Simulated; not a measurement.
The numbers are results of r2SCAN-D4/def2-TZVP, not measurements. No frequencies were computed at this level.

Input:
```yaml
crystal:
  periodic: [false, false, false]
  atoms:
    - { symbol: F, position_ang: [-1.856602, -1.476954, -0.427945] }
    - { symbol: Si, position_ang: [-0.711964, -0.663501, -1.200968] }
    - { symbol: Si, position_ang: [-0.49215, 1.431317, -0.219999] }
    - { symbol: Si, position_ang: [1.071671, -0.18211, 0.10244] }
    - { symbol: H, position_ang: [-1.485491, 1.559915, 0.881733] }
    - { symbol: H, position_ang: [2.351134, 0.077416, -0.613774] }
    - { symbol: H, position_ang: [1.123403, -0.746083, 1.478514] }
basis:
  gaussian: { orbitals: def2-tzvp }
hamiltonian:
  xc: r2scan
  dispersion: d4
relax:
  max_steps: 150
```

Output:

```
Functional definition: r2SCAN
1044 factors; their error is unknown
mean field evaluation 1: about -26391.5794 eV, gradient 4.0e1 eV
mean field evaluation 2: about -26382.4639 eV, gradient 7.6e1 eV
mean field evaluation 4: about -26392.6501 eV, gradient 2.2e1 eV
mean field evaluation 8: about -26395.3567 eV, gradient 2.4e-1 eV
mean field evaluation 16: about -26395.3363 eV, gradient 1.1e-3 eV
mean field -26395.33630333 eV, -970.0107177457 hartree, gradient 2.4e-5 eV, S^2 0.000000; 1 other end points of the search recorded, 0 dependent functions left out
reference -26395.33631564 eV, -970.0107181983 hartree; 27, 27 occupied and 133, 133 virtual orbitals, 1044 factors
relax step   1: F+E_penalty+E_count = -26395.38328818 eV  Δ(F+E_penalty+E_count) = +0.000e0 eV  max|allowed force component| = 1.268e0 eV/Å  Δτ_max = 0.0000 Å  (46 SCF iters, accepted)
these checks for a lower state are left out or cut short: starts, cluster_reference, orbital_swaps, neighbouring_geometries, increment
1044 factors; their error is unknown
mean field evaluation 32: about -26395.7076 eV, gradient 1.0e-5 eV
mean field -26395.70759346 eV, -970.0243624066 hartree, gradient 1.0e-5 eV, S^2 0.000000; 0 other end points of the search recorded, 0 dependent functions left out
reference -26395.70760587 eV, -970.0243628624 hartree; 27, 27 occupied and 133, 133 virtual orbitals, 1044 factors
relax step   2: F+E_penalty+E_count = -26395.75407361 eV  Δ(F+E_penalty+E_count) = -3.708e-1 eV  max|allowed force component| = 1.275e0 eV/Å  Δτ_max = 0.1949 Å  (39 SCF iters, accepted)
these checks for a lower state are left out or cut short: starts, cluster_reference, orbital_swaps, neighbouring_geometries, increment
1044 factors; their error is unknown
mean field -26395.91080682 eV, -970.0318303596 hartree, gradient 2.6e-5 eV, S^2 0.000000; 0 other end points of the search recorded, 0 dependent functions left out
reference -26395.91081948 eV, -970.0318308248 hartree; 27, 27 occupied and 133, 133 virtual orbitals, 1044 factors
relax step   3: F+E_penalty+E_count = -26395.95679220 eV  Δ(F+E_penalty+E_count) = -2.027e-1 eV  max|allowed force component| = 1.405e0 eV/Å  Δτ_max = 0.1942 Å  (38 SCF iters, accepted)
these checks for a lower state are left out or cut short: starts, cluster_reference, orbital_swaps, neighbouring_geometries, increment
1044 factors; their error is unknown
mean field -26396.11737904 eV, -970.0394217489 hartree, gradient 2.4e-5 eV, S^2 0.000000; 0 other end points of the search recorded, 0 dependent functions left out
reference -26396.11739191 eV, -970.0394222218 hartree; 27, 27 occupied and 133, 133 virtual orbitals, 1044 factors
relax step   4: F+E_penalty+E_count = -26396.16328175 eV  Δ(F+E_penalty+E_count) = -2.065e-1 eV  max|allowed force component| = 6.042e-1 eV/Å  Δτ_max = 0.1993 Å  (38 SCF iters, accepted)
these checks for a lower state are left out or cut short: starts, cluster_reference, orbital_swaps, neighbouring_geometries, increment
1044 factors; their error is unknown
mean field -26396.10385031 eV, -970.0389245772 hartree, gradient 1.5e-5 eV, S^2 0.000000; 0 other end points of the search recorded, 0 dependent functions left out
reference -26396.10386306 eV, -970.0389250456 hartree; 27, 27 occupied and 133, 133 virtual orbitals, 1044 factors
relax step   5: F+E_penalty+E_count = -26396.14958976 eV  Δ(F+E_penalty+E_count) = +1.369e-2 eV  max|allowed force component| = 8.702e-1 eV/Å  Δτ_max = 0.2000 Å  (36 SCF iters, rejected (line search))
these checks for a lower state are left out or cut short: starts, cluster_reference, orbital_swaps, neighbouring_geometries, increment
1044 factors; their error is unknown
mean field evaluation 64: about -26396.1794 eV, gradient 1.5e-5 eV
mean field -26396.17936212 eV, -970.0416995849 hartree, gradient 1.5e-5 eV, S^2 0.000000; 0 other end points of the search recorded, 0 dependent functions left out
reference -26396.17937501 eV, -970.0417000585 hartree; 27, 27 occupied and 133, 133 virtual orbitals, 1044 factors
relax step   6: F+E_penalty+E_count = -26396.22513692 eV  Δ(F+E_penalty+E_count) = -6.186e-2 eV  max|allowed force component| = 2.087e-1 eV/Å  Δτ_max = 0.0978 Å  (33 SCF iters, accepted)
these checks for a lower state are left out or cut short: starts, cluster_reference, orbital_swaps, neighbouring_geometries, increment
1044 factors; their error is unknown
mean field -26396.22246747 eV, -970.0432836775 hartree, gradient 1.3e-5 eV, S^2 0.000000; 0 other end points of the search recorded, 0 dependent functions left out
reference -26396.22248045 eV, -970.0432841541 hartree; 27, 27 occupied and 133, 133 virtual orbitals, 1044 factors
relax step   7: F+E_penalty+E_count = -26396.26814111 eV  Δ(F+E_penalty+E_count) = -4.300e-2 eV  max|allowed force component| = 2.756e-1 eV/Å  Δτ_max = 0.0978 Å  (32 SCF iters, accepted)
these checks for a lower state are left out or cut short: starts, cluster_reference, orbital_swaps, neighbouring_geometries, increment
1044 factors; their error is unknown
mean field -26396.28185088 eV, -970.0454659772 hartree, gradient 1.9e-5 eV, S^2 0.000000; 0 other end points of the search recorded, 0 dependent functions left out
reference -26396.28186391 eV, -970.0454664564 hartree; 27, 27 occupied and 133, 133 virtual orbitals, 1044 factors
relax step   8: F+E_penalty+E_count = -26396.32735124 eV  Δ(F+E_penalty+E_count) = -5.921e-2 eV  max|allowed force component| = 5.113e-1 eV/Å  Δτ_max = 0.1463 Å  (32 SCF iters, accepted)
these checks for a lower state are left out or cut short: starts, cluster_reference, orbital_swaps, neighbouring_geometries, increment
1044 factors; their error is unknown
mean field -26396.32682607 eV, -970.0471187853 hartree, gradient 1.6e-5 eV, S^2 0.000000; 0 other end points of the search recorded, 0 dependent functions left out
reference -26396.32683907 eV, -970.0471192630 hartree; 27, 27 occupied and 133, 133 virtual orbitals, 1044 factors
relax step   9: F+E_penalty+E_count = -26396.37209324 eV  Δ(F+E_penalty+E_count) = -4.474e-2 eV  max|allowed force component| = 7.211e-1 eV/Å  Δτ_max = 0.1956 Å  (37 SCF iters, accepted)
these checks for a lower state are left out or cut short: starts, cluster_reference, orbital_swaps, neighbouring_geometries, increment
1044 factors; their error is unknown
mean field -26396.40594788 eV, -970.0500264578 hartree, gradient 1.2e-5 eV, S^2 0.000000; 0 other end points of the search recorded, 0 dependent functions left out
reference -26396.40596097 eV, -970.0500269391 hartree; 27, 27 occupied and 133, 133 virtual orbitals, 1044 factors
relax step  10: F+E_penalty+E_count = -26396.45128364 eV  Δ(F+E_penalty+E_count) = -7.919e-2 eV  max|allowed force component| = 9.673e-1 eV/Å  Δτ_max = 0.1996 Å  (37 SCF iters, accepted)
these checks for a lower state are left out or cut short: starts, cluster_reference, orbital_swaps, neighbouring_geometries, increment
1044 factors; their error is unknown
mean field evaluation 96: about -26396.4518 eV, gradient 3.6e-1 eV
mean field -26396.43384842 eV, -970.0510517840 hartree, gradient 1.2e-5 eV, S^2 0.000000; 0 other end points of the search recorded, 0 dependent functions left out
reference -26396.43386150 eV, -970.0510522647 hartree; 27, 27 occupied and 133, 133 virtual orbitals, 1044 factors
relax step  11: F+E_penalty+E_count = -26396.47912742 eV  Δ(F+E_penalty+E_count) = -2.784e-2 eV  max|allowed force component| = 2.395e-1 eV/Å  Δτ_max = 0.1997 Å  (36 SCF iters, accepted)
these checks for a lower state are left out or cut short: starts, cluster_reference, orbital_swaps, neighbouring_geometries, increment
1044 factors; their error is unknown
mean field -26396.44449447 eV, -970.0514430190 hartree, gradient 2.4e-5 eV, S^2 0.000000; 0 other end points of the search recorded, 0 dependent functions left out
reference -26396.44450754 eV, -970.0514434995 hartree; 27, 27 occupied and 133, 133 virtual orbitals, 1044 factors
relax step  12: F+E_penalty+E_count = -26396.48972651 eV  Δ(F+E_penalty+E_count) = -1.060e-2 eV  max|allowed force component| = 1.308e-1 eV/Å  Δτ_max = 0.0728 Å  (32 SCF iters, accepted)
these checks for a lower state are left out or cut short: starts, cluster_reference, orbital_swaps, neighbouring_geometries, increment
1044 factors; their error is unknown
mean field -26396.44531530 eV, -970.0514731839 hartree, gradient 1.2e-5 eV, S^2 0.000000; 0 other end points of the search recorded, 0 dependent functions left out
reference -26396.44532837 eV, -970.0514736642 hartree; 27, 27 occupied and 133, 133 virtual orbitals, 1044 factors
relax step  13: F+E_penalty+E_count = -26396.49056026 eV  Δ(F+E_penalty+E_count) = -8.338e-4 eV  max|allowed force component| = 1.931e-2 eV/Å  Δτ_max = 0.0227 Å  (32 SCF iters, accepted)
these checks for a lower state are left out or cut short: starts, cluster_reference, orbital_swaps, neighbouring_geometries, increment
1044 factors; their error is unknown
mean field -26396.44543174 eV, -970.0514774632 hartree, gradient 1.4e-5 eV, S^2 0.000000; 0 other end points of the search recorded, 0 dependent functions left out
reference -26396.44544481 eV, -970.0514779434 hartree; 27, 27 occupied and 133, 133 virtual orbitals, 1044 factors
relax step  14: F+E_penalty+E_count = -26396.49067218 eV  Δ(F+E_penalty+E_count) = -1.119e-4 eV  max|allowed force component| = 4.512e-3 eV/Å  Δτ_max = 0.0074 Å  (27 SCF iters, accepted)
1044 factors; their error is unknown
mean field evaluation 128: about -26396.3286 eV, gradient 6.0e0 eV
mean field -26396.44543174 eV, -970.0514774632 hartree, gradient 1.4e-5 eV, S^2 0.000000; 1 other end points of the search recorded, 0 dependent functions left out
reference -26396.44544481 eV, -970.0514779434 hartree; 27, 27 occupied and 133, 133 virtual orbitals, 1044 factors
Total energy: -26396.49068525 eV, -970.0531404989 hartree
Atom 0 at    -1.844445    -1.917873    -1.272640 Å, force     0.000183    -0.002516    -0.000271 eV/Å
Atom 1 at    -0.969766    -0.777611    -0.578104 Å, force     0.004512     0.004156     0.001449 eV/Å
Atom 2 at    -0.808254     1.155363     0.221303 Å, force    -0.000338     0.003184     0.001941 eV/Å
Atom 3 at     1.073319    -0.221267     0.217298 Å, force    -0.003950     0.000778    -0.000814 eV/Å
Atom 4 at    -1.331585     2.497877     0.600543 Å, force     0.001163    -0.003427    -0.001727 eV/Å
Atom 5 at     2.244835     0.051532    -0.667022 Å, force    -0.000964     0.000132    -0.002194 eV/Å
Atom 6 at     1.635898    -0.788020     1.478623 Å, force    -0.000606    -0.002308     0.001616 eV/Å
Dipole moment:     0.060783     0.187832     0.090835 e Å
```

Cost: very roughly 100 core-seconds.
